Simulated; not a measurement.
The numbers below are computed, except where a source is named.
Spin polarisation of the 6d4 shell in the bohrium ion Bh+. Start: [Rn] 5f14 6d(up 2, down 2) 7s2; electrons of 6d are moved from spin down to spin up, other shells keep equal spins. Level of theory: non-relativistic Kohn-Sham, PBE, spin-polarised, spherical densities, point nucleus (a radial shooting solver on a logarithmic mesh with Libxc functionals).

| moment (Bohr magnetons) | E - E(0) (eV) | e(6d up) (eV) | e(6d down) (eV) | 7s down minus up (eV) |
|---|---|---|---|---|
| 0 | 0.000 | -16.331 | -16.331 | 0.000 |
| 1 | -0.150 | -16.618 | -16.016 | 0.263 |
| 2 | -0.602 | -16.878 | -15.672 | 0.526 |
| 3 | -1.357 | -17.112 | -15.299 | 0.791 |
| 4 | -2.416 | -17.320 | -14.897 | 1.053 |

At moment 4 the spin-polarisation energy is -2.416 eV and the 6d exchange splitting 2.423 eV, that is 0.606 eV per Bohr magneton; E = -I m^2/4 would give I = 0.604 eV.

Timing: 5 timed runs behind this needed 0.27 to 0.28 s of wall time each (median 0.28 s), on one thread (processor not recorded).
